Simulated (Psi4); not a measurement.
H4As2F4Ga2, singlet, at a GFN2-xTB geometry (such geometries of metal compounds can be far from the true shape). Base run: B3LYP/STO-3G run with Psi4.

Geometry (Å):
```xyz
12

Ga     1.2653     1.1731     0.5415
Ga    -0.9608    -1.0896    -0.4109
As     0.3220     3.3306     0.0744
H     -0.2228     3.3637     1.4817
H     -0.9098     2.6147    -0.3857
F      2.7389     0.4141     1.1768
F      0.7215    -0.1148    -1.0686
As    -0.8460    -3.4743    -0.4183
H     -1.5521    -3.4768     0.9149
H      0.4726    -3.3599     0.2891
F     -0.1981    -0.1482     1.2737
F     -2.1441     0.1837    -0.8264
```
Charge 0, spin multiplicity 1.
All else is at Psi4's defaults (density fitting).
Base energy -8621.70083 Eh.

Each row names what was changed in the base input (with any setting that the change needs).

```
change                                        ΔE vs base (µEh)  SCF cycles  grid points  basis functions
--------------------------------------------  ----------------  ----------  -----------  ---------------
base                                                       0.0          20       252045               96
guess = sap                                                0.0          19       252045               96
scf_type = disk_df                                         0.0          20       252045               96
guess = sapgau                                             0.0          17       252045               96
guess = sadno                                              0.0          20       252045               96
dft_pruning_scheme = treutler                              884          20       135549               96
dft_spherical_points = 194                                 270          20       162213               96
cholesky_tolerance = 1e-6 (with scf_type cd)              7207          20       252045               96
dft_nuclear_scheme = stratmann                            24.6          20       235025               96
d_convergence = 1e-4                                       6.9          17       252045               96
diis_max_vecs = 15                                         0.0          21       252045               96
dft_radial_points = 150                                  -36.9          20       499421               96
scf_type = cd                                             6609          20       252045               96
```
